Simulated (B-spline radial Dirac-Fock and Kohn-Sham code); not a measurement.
**Core and valence levels of Cf⁴⁵⁺**

System: Cf⁴⁵⁺ in the configuration [Kr] 4d10 4f7; nuclear rms radius 5.8435 fm (A = 251).

The run's input, task.json:

```json
{"items": [{
  "Z": 98,
  "q": 45,
  "cfg": [[1, 0, 2], [2, 0, 2], [2, 1, 6], [3, 0, 2], [3, 1, 6], [3, 2, 10], [4, 0, 2], [4, 1, 6], [4, 2, 10], [4, 3, 7]],
  "A": 251,
  "rrms": 5.8435,
  "do": ["binding"]
}]}
```

Run with: `python xray_run.py task.json out`

These are calculated numbers from a radial B-spline solver; the model is multi-electron Dirac-Fock with separately optimised hole states, Breit and Lamb-shift corrections added in first order. Correlation and solid-state effects are left out. Energies are counted from the vacuum level.

All terms are in eV, carry their sign (relaxation lowers the binding energy) and add up to the binding energy; ⟨r⟩ is the mean radius of the orbital in the initial state.

| subshell | −ε (Koopmans) | relaxation | Gaunt | retardation | QED | binding energy | ⟨r⟩ (bohr) |
| --- | --- | --- | --- | --- | --- | --- | --- |
| 1s | 137900.4 | -84.19 | -664.61 | 64.65 | -321.77 | 136894.5 | 0.012 |
| 2s | 28136.9 | -40.58 | -84.97 | 6.87 | -55.64 | 27962.6 | 0.051 |
| 2p1/2 | 27235.6 | -46.73 | -141.73 | 12.85 | -6.26 | 27053.7 | 0.041 |
| 2p3/2 | 21961.4 | -39.50 | -87.14 | 21.45 | -7.74 | 21848.5 | 0.052 |
| 3s | 8716.2 | -15.38 | -18.37 | 1.58 | -13.21 | 8670.9 | 0.133 |
| 3p1/2 | 8307.4 | -16.87 | -29.75 | 2.22 | -1.94 | 8261.1 | 0.124 |
| 3p3/2 | 7048.4 | -13.77 | -18.11 | 4.61 | -2.22 | 7019.0 | 0.144 |
| 3d3/2 | 6419.8 | -16.90 | -13.64 | 1.38 | 0.79 | 6391.4 | 0.124 |
| 3d5/2 | 6175.5 | -15.86 | -9.91 | 1.50 | 0.20 | 6151.4 | 0.129 |
| 4s | 3584.0 | -3.05 | -5.49 | 0.54 | -3.92 | 3572.1 | 0.280 |
| 4p1/2 | 3394.6 | -3.26 | -8.56 | 0.69 | -0.55 | 3382.9 | 0.276 |
| 4p3/2 | 3020.4 | -2.43 | -5.09 | 1.40 | -0.66 | 3013.6 | 0.307 |
| 4d3/2 | 2723.1 | -2.78 | -3.54 | 0.41 | 0.21 | 2717.4 | 0.297 |
| 4d5/2 | 2652.5 | -2.50 | -2.51 | 0.46 | 0.04 | 2648.0 | 0.306 |
| 4f | 2282.7 | -3.13 | -0.80 | 0.12 | 0.17 | 2279.1 | 0.285 |

For the deepest level, K (1s), the Breit terms make up -0.438 % of the binding energy, QED -0.235 % and orbital relaxation -0.061 %.

Going to the tabulated ground configuration of the next ion removes an electron from N6,7 (4f), computed at 2279.1 eV. NIST lists 2220 ± 110 eV as the ionisation energy of this species (theoretical), -59.09 eV from the computed value, within the stated uncertainty.
